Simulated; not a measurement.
`CO[SiH](N)Cl` + `C=CCCO` → `C=C[Si](N)(Cl)OC` + `CCO`  (formal exchange of groups at the Si–H bond)

Gas-phase electronic energies from the program, PBE0-D4/def2-TZVP geometries. CBS: MP2 limit from def2 TZ/QZ plus the TZ coupled-cluster correction, frozen cores. Functionals use def2-TZVPP. Each species was taken in one conformer, which may not be the lowest.

`CO[SiH](N)Cl`:

Cartesian coordinates in Å:
```
C 1.142 -0.393 -1.486
O 0.185 0.331 -0.745
Si -0.268 -0.041 0.777
N -1.474 0.983 1.371
Cl -1.016 -1.959 0.758
H 0.781 -1.401 -1.715
H 2.092 -0.475 -0.946
H 1.320 0.138 -2.422
H 0.911 -0.006 1.670
H -1.248 1.910 1.691
H -2.425 0.912 1.048
```

`C=CCCO`:

```xyz
13

C    -1.124   -0.766   -1.069
C    -0.839   -0.852    0.224
C     0.359   -0.273    0.913
C     1.133    0.746    0.102
O     0.388    1.916   -0.156
H    -2.016   -1.228   -1.476
H    -0.482   -0.251   -1.777
H    -1.528   -1.396    0.867
H     0.037    0.194    1.851
H     1.030   -1.093    1.204
H     1.493    0.292   -0.833
H     2.015    1.066    0.660
H    -0.466    1.646   -0.508
```

`C=C[Si](N)(Cl)OC`:

Cartesian coordinates in Å:
```
C -0.578 0.939 -2.622
C -0.295 1.156 -1.342
Si 0.210 -0.144 -0.133
N 1.808 -0.080 0.459
Cl 0.083 -1.996 -1.036
O -0.838 -0.006 1.105
C -0.828 -0.817 2.261
H -0.853 1.746 -3.296
H -0.550 -0.058 -3.050
H -0.349 2.180 -0.971
H 2.542 -0.582 -0.011
H 2.154 0.744 0.923
H -1.414 -0.317 3.033
H 0.190 -0.976 2.630
H -1.281 -1.791 2.050
```

`CCO`:

Z-matrix (Å, degrees):
```
C
C 1 1.513
H 1 1.092 2 110.6
H 1 1.093 2 110.8 3 120.4
H 1 1.095 2 111.1 3 -120.1
O 2 1.413 1 112.9 3 56.8
H 2 1.099 1 110.2 3 -178.8
H 2 1.093 1 110.3 3 -60.9
H 6 0.961 2 108.2 1 58.8
```

| level | ΔE (eV) |
| --- | --- |
| PBE0-D4 | -0.41 |
| PBE | -0.39 |
| HF/def2-TZVPP | -0.40 |
| MP2/def2-TZVPP | -0.41 |

Q: What does CCSD(T)/CBS give? (An estimate is asked.)

A: Computed: -0.42 eV. The listed levels differ from it by 0.01, 0.03, 0.02, 0.01 eV.

Largest T1 diagnostic among the species: 0.011.

The D4 term adds −0.04 eV with B3LYP and −0.03 eV with PBE0; it sums over pairs of atoms, weighted by their polarisabilities, and B3LYP, whose exchange is more repulsive, gets the larger term.

B3LYP here is the variant with VWN-RPA as its local correlation; programs differ in this.

CCSD(T)/CBS has its own doubt, a few kJ/mol and more with outer-core shells, so smaller differences from it don't rank the levels.

Wall-clock times of runs on species here (9 to 15 atoms): PBE0-D4/def2-TZVPP single point (4 runs), 2.2 to 7 s each on 2 to 4 threads, plus one NVIDIA H100 GPU for one of the runs; PBE0-D4/def2-TZVP relaxation (4 runs), 14 to 87 s each on 2 to 4 threads, plus one NVIDIA H100 GPU for one of the runs; CCSD(T)/def2-TZVPP single point (4 runs), 19 s to 3.7 min each on 2 to 4 threads, plus one NVIDIA H100 GPU for one of the runs; PBE0-D4/def2-TZVP vibrational analysis (2 runs), 63 s to 2.7 min each on 2 to 4 threads. They ran on AMD EPYC 7R13 or Arm Neoverse V1 (where recorded). Some hosts and some GPUs were shared, so the times are rough. The program was a development build.
